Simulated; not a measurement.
Values are calculated unless marked as measured or tabulated.
Species: Ac. Configuration: [Rn] 6d1.25 7s1.75 (fractional occupations, a model configuration). Code: a radial shooting solver on a logarithmic mesh with Libxc functionals. Model: scalar-relativistic Kohn-Sham, revPBE, spin-unpolarised, spherical densities, point nucleus.

Unscreened Slater integrals over Kohn-Sham orbitals (hartree). Empty in this configuration: 7p.

\begin{tabular}{lr}
integral & value \\ \hline
F0(6d,6d) & 0.25344 \\
F2(6d,6d) & 0.12806 \\
F4(6d,6d) & 0.083138 \\
F0(6d,7s) & 0.22342 \\
G2(6d,7s) & 0.091786 \\
F0(6d,6p) & 0.31227 \\
F2(6d,6p) & 0.13284 \\
G1(6d,6p) & 0.13363 \\
G3(6d,6p) & 0.083164 \\
F0(6d,6s) & 0.32313 \\
G2(6d,6s) & 0.060340 \\
F0(6d,7p) & 0.16710 \\
F2(6d,7p) & 0.063910 \\
G1(6d,7p) & 0.049691 \\
G3(6d,7p) & 0.033957 \\
F0(7s,7s) & 0.20635 \\
F0(7s,6p) & 0.25453 \\
G1(7s,6p) & 0.023779 \\
F0(7s,6s) & 0.26003 \\
G0(7s,6s) & 0.0098184 \\
F0(7s,7p) & 0.16127 \\
G1(7s,7p) & 0.084373 \\
F0(6p,6p) & 0.45550 \\
F2(6p,6p) & 0.24873 \\
F0(6p,6s) & 0.49819 \\
G1(6p,6s) & 0.31090 \\
F0(6p,7p) & 0.17847 \\
F2(6p,7p) & 0.035196 \\
G0(6p,7p) & 0.0056228 \\
G2(6p,7p) & 0.0076659 \\
F0(6s,6s) & 0.56165 \\
F0(6s,7p) & 0.18074 \\
G1(6s,7p) & 0.0099514 \\
F0(7p,7p) & 0.13862 \\
F2(7p,7p) & 0.073786 \\
\end{tabular}

Derived for the open shells (J is the average intra-shell exchange parameter used in DFT+U). 6d: Racah B = F2/49 - 5 F4/441 = 0.001671 hartree, C = 35 F4/441 = 0.006598 hartree, C/B = 3.95, F4/F2 = 0.649, J = (F2 + F4)/14 = 0.01509 hartree.

Timing: the calculation behind this took 0.2 s of wall time on one thread of Arm Neoverse V2. The host was shared, so the time is rough.
